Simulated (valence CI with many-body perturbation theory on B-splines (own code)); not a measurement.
## Hyperfine factors and g values of Md XXXIX

Computed by valence CI with perturbative core correlation (CI+MBPT): three valence electrons over a frozen Dirac-Fock core [Kr] 4d10 4f14, radial functions for each j: 11 s, 11 p, 10 d, 8 f, 5 g, 2 h, with the one-electron correlation potential Σ1, the two-electron term Σ2, the three-electron term Σ3, Breit, model QED; selected CI, second order for the rest, scaled by the run's own slope (own B-spline code, finite nucleus).

The last digits are not significant, and no measured levels were compared; by estimate large intervals hold to a few tenths of a per cent, small ones and those within an open d or f shell to about a per cent. The list stops below the first excitations out of the core.

A/g_I is the dipole constant over the nuclear g factor μ/I (μ in nuclear magnetons, uniformly magnetised nucleus), B/Q the quadrupole constant per barn. Both hold the static response of the core; the bare values leave it out. Large factors of s and p1/2 electrons are usually good to 5 to 10 %; those of open d and f shells near neutrality can be off by tens of per cent, and small factors of p3/2, d and f electrons come from cancelling terms and can be off by a factor of two or in sign, in half-filled shells by more. B is blank for J = 1/2, where it vanishes, and for nearly pure S terms. Energies count from the lowest level.

Levels are named by their leading jj configuration (3d3/2^4 stands for four electrons in 3d with j = 3/2), which in mixed levels can hold well under half, so a name can repeat and another be missing. Letters in brackets count levels of one name in rising energy.

```
                     Level  E (eV)      g  A/g_I (MHz)  A/g_I bare  B/Q (MHz/b)  B/Q bare
        (5s^2 5p1/2) J=1/2    0.00  0.660       977000      942000                       
        (5s 5p1/2^2) J=1/2   87.09  2.100      2660000     2560000                       
        (5s^2 5p3/2) J=3/2  135.25  1.330        50200       46200       118000    113000
(5s 5p1/2 5p3/2) J=3/2 [a]  212.21  1.639       542000      519000        97000     92500
    (5s 5p1/2 5p3/2) J=5/2  218.61  1.345       758000      728000        93000     88600
(5s 5p1/2 5p3/2) J=3/2 [b]  226.65  1.011        37800       34700        66900     63900
    (5s 5p1/2 5p3/2) J=1/2  227.37  1.279     -1100000    -1070000
```

Time and hardware: a run of the calculation behind this took 1.7 min of wall time on one thread of Arm Neoverse V1. The host was shared with other jobs, which can slow a run.
